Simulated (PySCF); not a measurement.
A geometry optimisation on `C[C@H]1C=COC(OCF)=C1`.

Computed with PBE0-D3(BJ)/def2-SVP geometry optimisation, gas phase (PySCF 2.14.0). Start geometry: GFN2-xTB. A driver script takes a list of jobs; this job's settings line and coordinates (Å) are shown.

Input:
```
{"job": {"xc": "PBE0", "basis": "def2-SVP", "d3": "d3bj", "grid": 1, "kind": "geom"}, "charge": 0, "multiplicity": 1}
C     -2.490356    -0.374536     0.906098
C     -1.554556    -0.417753    -0.311504
C     -1.316841     0.968265    -0.841360
C     -0.124164     1.537221    -0.847819
O      1.035458     0.943739    -0.418298
C      0.910695    -0.353297    -0.001884
O      2.093177    -0.924971     0.358639
C      3.242439    -0.154096     0.196551
F      4.280402    -0.923556     0.592205
C     -0.228626    -1.032733     0.047535
H     -2.665611    -1.379889     1.280300
H     -3.445780     0.066780     0.631481
H     -2.046183     0.219771     1.701299
H     -2.044773    -1.026753    -1.085005
H     -2.169273     1.517435    -1.206051
H      0.076959     2.535587    -1.204058
H      3.412463     0.118538    -0.857008
H      3.231679     0.743995     0.833734
H     -0.206913    -2.054496     0.382489
```

Output:
```
step   0  E = -521.44997767  max force = 0.018014
step   1  E = -521.45243330  max force = 0.003264
step   2  E = -521.45276060  max force = 0.003246
step   3  E = -521.45280317  max force = 0.003369
step   4  E = -521.45301807  max force = 0.001509
step   5  E = -521.45314655  max force = 0.001652
step   6  E = -521.45326408  max force = 0.001171
step   7  E = -521.45338468  max force = 0.001144
step   8  E = -521.45345664  max force = 0.000565
step   9  E = -521.45346054  max force = 0.000220
optimisation converged
```

Energies in Eh; «max force» is the largest Cartesian gradient component in Eh/bohr.

Q: Give the first gradient maximum in eV/Å.

A: With 1 Eh/bohr = 51.422 eV/Å, 0.926 eV/Å.

In short: final energy -521.45346 Eh after 9 steps; dipole 2.58 D.

Q: Give the final coordinates.

A: 0.299 Å rms from the input after alignment:
```
atom  x, y, z in Å
C1    -2.5875   -0.3876    0.7379
C2    -1.4900   -0.4050   -0.3320
C3    -1.2522    0.9627   -0.9098
C4    -0.0937    1.6111   -0.7883
O5     1.0073    1.1028   -0.1615
C6     0.9121   -0.1768    0.2919
O7     2.0505   -0.5836    0.8696
C8     3.2418   -0.2777    0.2023
F9     4.2038   -1.0248    0.7707
C10   -0.1845   -0.9349    0.1959
H11   -2.7560   -1.3980    1.1424
H12   -3.5417   -0.0259    0.3223
H13   -2.3026    0.2715    1.5720
H14   -1.8430   -1.0706   -1.1446
H15   -2.0665    1.4689   -1.4342
H16    0.1012    2.6111   -1.1776
H17    3.1561   -0.5382   -0.8696
H18    3.4932    0.7897    0.3225
H19   -0.1156   -1.9585    0.5669
```

Rough CPU time on one thread of a shared machine: about 8 min.
Labels such as C1 count atoms from 1, the log's own numbers from 0.

Run time: the PBE0-D3(BJ)/def2-SVP geometry optimisation behind this (19 atoms in its input) took 9.3 min on one thread (processor not recorded).
